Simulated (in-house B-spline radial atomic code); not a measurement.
## Ionising the plutonium ion Pu⁴⁸⁺ with different functionals

Computed with an all-electron radial atomic-structure program (B-spline basis): scalar-relativistic (spin-free X2C) Hamiltonian, Fermi nucleus of rms radius 5.8948 fm, spin-polarised at highest spin, spherical fractional occupations for the functionals. The ionisation energy is the difference of two self-consistent energies, [Kr] 4d10 → [Kr] 4d9, without Breit or QED terms; ε is the level of the shell that loses the electron (its least bound occupied spin orbital). There is no spin-orbit coupling in this Hamiltonian.

Hybrids are left out here: with spherical fractional occupations of an open shell their exact exchange keeps a self-interaction that integer-occupation calculations don't have.

```json
{"method": "LDA VWN5", "rung": "LDA", "ΔSCF (eV)": "2799.2", "-ε(4d) (eV)": "2762.9"}
{"method": "OLYP", "rung": "GGA", "ΔSCF (eV)": "2803.7", "-ε(4d) (eV)": "2767.5"}
{"method": "BLYP", "rung": "GGA", "ΔSCF (eV)": "2799.3", "-ε(4d) (eV)": "2763.0"}
{"method": "PW91", "rung": "GGA", "ΔSCF (eV)": "2800.0", "-ε(4d) (eV)": "2763.8"}
```

(1) How do they compare with the NIST value?

Answers

(1) NIST lists 2774 eV ± 4 (tabulated theory, ground level to ground level). Errors run from +25.2 to +29.7 eV. The correlated functionals all miss on the same side by more than they spread, so the cause is common to them (spin-orbit coupling, Breit-QED terms, multiplet and fine-structure energies, or a listed next ion that isn't the cheapest removal here) and closeness doesn't rank the functionals.

Run times: 4 timed runs behind this needed 0.15 to 0.18 s of wall time each, on one thread (processor not recorded).
